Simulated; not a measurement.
Species: Hf IV. Configuration: [Xe] 4f14 5d1. Method: Dirac Kohn-Sham, LDA (Slater exchange, Perdew-Wang correlation), spin-unpolarised, spherical densities, finite nucleus; open shells fill j = l - 1/2 first; Fermi nuclear charge, rms radius 5.347 fm; computed with a radial shooting solver on a logarithmic mesh with Libxc functionals.

Unscreened Slater integrals over Kohn-Sham orbitals (hartree). Large and small components are both included. Empty in this configuration: 5d5/2.

F0(5d3/2,5d3/2): 0.47430
F2(5d3/2,5d3/2): 0.24761
F0(5d3/2,4f7/2): 0.60786
F2(5d3/2,4f7/2): 0.14541
G3(5d3/2,4f7/2): 0.053593
G5(5d3/2,4f7/2): 0.040810
F0(5d3/2,4f5/2): 0.60895
F2(5d3/2,4f5/2): 0.14302
G1(5d3/2,4f5/2): 0.062974
G3(5d3/2,4f5/2): 0.051675
F0(5d3/2,5p3/2): 0.54385
F2(5d3/2,5p3/2): 0.26661
G1(5d3/2,5p3/2): 0.32007
G3(5d3/2,5p3/2): 0.19679
F0(5d3/2,5d5/2): 0.46859
F2(5d3/2,5d5/2): 0.24467
G2(5d3/2,5d5/2): 0.24449
G4(5d3/2,5d5/2): 0.16126
F0(4f7/2,4f7/2): 1.3704
F2(4f7/2,4f7/2): 0.64874
F4(4f7/2,4f7/2): 0.40649
F6(4f7/2,4f7/2): 0.29229
F0(4f7/2,4f5/2): 1.3821
F2(4f7/2,4f5/2): 0.65470
F4(4f7/2,4f5/2): 0.41033
G2(4f7/2,4f5/2): 0.65249
G4(4f7/2,4f5/2): 0.40901
G6(4f7/2,4f5/2): 0.29415
F0(4f7/2,5p3/2): 0.80897
F2(4f7/2,5p3/2): 0.26103
G2(4f7/2,5p3/2): 0.12491
G4(4f7/2,5p3/2): 0.098124
F0(4f7/2,5d5/2): 0.59452
F2(4f7/2,5d5/2): 0.13852
F4(4f7/2,5d5/2): 0.065883
G1(4f7/2,5d5/2): 0.060914
G3(4f7/2,5d5/2): 0.049982
G5(4f7/2,5d5/2): 0.038172
F0(4f5/2,4f5/2): 1.3940
F2(4f5/2,4f5/2): 0.66092
F4(4f5/2,4f5/2): 0.41435
F0(4f5/2,5p3/2): 0.81139
F2(4f5/2,5p3/2): 0.25816
G2(4f5/2,5p3/2): 0.12083
G4(4f5/2,5p3/2): 0.095416
F0(4f5/2,5d5/2): 0.59555
F2(4f5/2,5d5/2): 0.13619
F4(4f5/2,5d5/2): 0.064259
G1(4f5/2,5d5/2): 0.057968
G3(4f5/2,5d5/2): 0.048084
G5(4f5/2,5d5/2): 0.036837
F0(5p3/2,5p3/2): 0.66449
F2(5p3/2,5p3/2): 0.35782
F0(5p3/2,5d5/2): 0.53469
F2(5p3/2,5d5/2): 0.25881
G1(5p3/2,5d5/2): 0.30587
G3(5p3/2,5d5/2): 0.18816
F0(5d5/2,5d5/2): 0.46313
F2(5d5/2,5d5/2): 0.24209
F4(5d5/2,5d5/2): 0.15969

The run behind this took 0.23 s of wall time on one thread (processor not recorded).
